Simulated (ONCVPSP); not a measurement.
## Building the ONCV potential for promethium (Pm) (PBE, scalar-relativistic).

The input file (ONCVPSP 4.0.1):

```
# ATOM AND REFERENCE CONFIGURATION
# atsym  z   nc   nv     iexc    psfile
  Pm 61.00    9    4        4      upf
#
#   n    l    f
    1    0    2.00
    2    0    2.00
    2    1    6.00
    3    0    2.00
    3    1    6.00
    3    2   10.00
    4    0    2.00
    4    1    6.00
    4    2   10.00
    4    3    5.00
    5    0    2.00
    5    1    6.00
    6    0    2.00
#
# PSEUDOPOTENTIAL AND OPTIMIZATION
# lmax
    3
#
#   l,   rc,      ep,       ncon, nbas, qcut
    0    2.15    0.00    4    8    7.40
    1    2.55    0.00    3    7    6.40
    2    2.05    0.07    5    9    3.90
    3    1.65    0.00    5   10    9.40
#
# LOCAL POTENTIAL
# lloc, lpopt,  rc(5),   dvloc0
    4    1    1.50    0.00
#
# VANDERBILT-KLEINMAN-BYLANDER PROJECTORs
# l, nproj, debl
    0    2    2.10
    1    3    3.70
    2    2    1.70
    3    2    2.10
#
# MODEL CORE CHARGE
# icmod, fcfact, rcfact
    3    5.25    1.75
#
# LOG DERIVATIVE ANALYSIS
# epsh1, epsh2, depsh
   -3.00    5.00    0.02
#
# OUTPUT GRID
# rlmax, drl
    6.00    0.01
#
# TEST CONFIGURATIONS
# ncnf
    4
# nvcnf
#   n    l    f
    4
    4    3    5.00
    5    0    2.00
    5    1    6.00
    6    0    1.00
#
    4
    4    3    5.00
    5    0    2.00
    5    1    6.00
    6    0    0.00
#
    4
    4    3    4.00
    5    0    2.00
    5    1    6.00
    6    0    0.00
#
    5
    4    3    5.00
    5    0    2.00
    5    1    6.00
    6    0    1.00
    5    2    1.00
#
```

Command:

```bash
oncvpsp.x < Pm.dat > Pm.out
```

Output (shortened: citation, most of the input echo, consistency checks and plot data are left out):

```
[... start of the log left out ...]
    Total energies and differences
      AE_ref= -1.00205662D+04  AE_tst= -1.00203499D+04  dif=  2.16D-01
      PS_ref= -6.78807718D+01  PS_tst= -6.76648390D+01  dif=  2.16D-01
      PSP excitation error=  3.40D-04

Test configuration 2

   n   l     f        eae           eps        diff
   1   0  2.0000-1655.10355093
   2   0  2.0000 -269.49922822
   2   1  6.0000 -240.70831965
   3   0  2.0000  -59.14099417
   3   1  6.0000  -50.10211002
   3   2 10.0000  -37.71962602
   4   0  2.0000  -12.14207123
   4   1  6.0000   -9.17693705
   4   2 10.0000   -4.99040636
   4   3  5.0000   -0.55824822   -0.55970571   -1.46D-03
   5   0  2.0000   -2.02301919   -2.02288856    1.31D-04
   5   1  6.0000   -1.31466065   -1.31451430    1.46D-04

    Total energies and differences
      AE_ref= -1.00205662D+04  AE_tst= -1.00199479D+04  dif=  6.18D-01
      PS_ref= -6.78807718D+01  PS_tst= -6.72625043D+01  dif=  6.18D-01
      PSP excitation error=  6.78D-05

Test configuration 3

psatom: WARNING lschvkbb convergence error n,l,iter=   4   3   3
ea(ii),et,emin,emax -7.911654E-02 -8.702819E-02 -8.702819E-02 -8.702819E-02
run_config: WARNING for fully non-local PS atom, stg. 1
 WARNING no output for configuration 4

Test configuration 4

sratom123: lschfb convergence ERROR n,l,iter=   4   3   4
```

The run stopped because the all-electron bound-state solver failed for one shell.

The run took about 4.6 s on one core of a shared server CPU.
